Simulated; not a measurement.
Reactions of `CCOC(=O)OC`.

Isolated molecules relaxed with PBE0-D4/def2-TZVP; ΔE leaves out vibrations. CCSD(T)/CBS is the MP2 limit (def2-TZVPP, def2-QZVPP) plus CCSD(T) − MP2 in def2-TZVPP, frozen cores. This one scheme is used for every species. One conformer a species, not always the lowest. Close contacts that the SMILES don't draw, and that count in the energies: Cl···B 2.13 Å in `BC(C)Cl`; Cl···B 2.30 Å in `CBC(C)Cl`.

| reaction | HF/CBS(def2) (kJ/mol) | CCSD/CBS(def2) (kJ/mol) | MP2/CBS(def2) (kJ/mol) | CCSD(T)/CBS(def2) (kJ/mol) |
| --- | --- | --- | --- | --- |
| `CCOC(=O)OC` + `NB(F)S` → `CSB(N)F` + dimethyl carbonate | 23 | 24 | 22 | 24 |
| `CCOC(=O)OC` + `BC(C)Cl` → `CBC(C)Cl` + dimethyl carbonate | -37 | -34 | -33 | -33 |
| `CCOC(=O)OC` + CH₃OH → dimethyl carbonate + ethanol | -2 | 0 | 1 | 1 |
| `CCOC(=O)OC` + `O[Si](O)(O)S` → `CCS[Si](O)(O)O` + `COC(=O)O` | -9 | -22 | -31 | -24 |
| `CCOC(=O)OC` + ethane → `CCCOC(=O)OC` + CH₄ | -6 | -8 | -9 | -9 |
| `CCOC(=O)OC` + ethylene → `C=CC(=O)OCC` + CH₃OH | 30 | 15 | 10 | 13 |
| `CCOC(=O)OC` + `OC(O)F` → `CCOC(O)F` + `COC(=O)O` | 4 | 5 | 5 | 5 |

Largest T1 diagnostic: 0.014, for `C=CC(=O)OCC`.

Wall-clock times of runs on species here: PBE0-D4/def2-TZVP vibrational analysis (10 runs), 1.7 s to 4.3 min each. They ran on 2 to 4 threads of various AMD EPYC and Arm Neoverse processors (where recorded). Some shared hosts; development build.
